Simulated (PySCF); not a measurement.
# How the electrostatic solvation energy scales with the dielectric constant

System: C2H9FSi2, singlet, at a GFN2-xTB geometry. Level: M062X/6-31G in PySCF. Sums are taken with unrounded values, so a last digit can differ.

IEF-PCM at a fixed geometry gives E(solvent) - E(gas) = -4.11 kcal/mol in water (ε = 78.3553). Other solvents: acetonitrile (ε = 35.688), methanol (ε = 32.613), tetrahydrofuran (ε = 7.4257).

### Question
Estimate the other solvents by scaling with f(ε) = (ε - 1)/(2ε + 1) (Onsager, for a dipole).

### Answer
f = 0.4905 for water; each estimate is -4.11 × f(ε)/0.4905.
| solvent | f(ε) | estimate (kcal/mol) | IEF-PCM run (kcal/mol) |
|---|---|---|---|
| acetonitrile | 0.4793 | -4.01 | -4.01 |
| methanol | 0.4774 | -4.00 | -3.99 |
| tetrahydrofuran | 0.4054 | -3.39 | -3.37 |
The scaling leaves out higher multipoles, the cavity's shape and the solute's polarisation. Cavity and dispersion terms are in neither column.
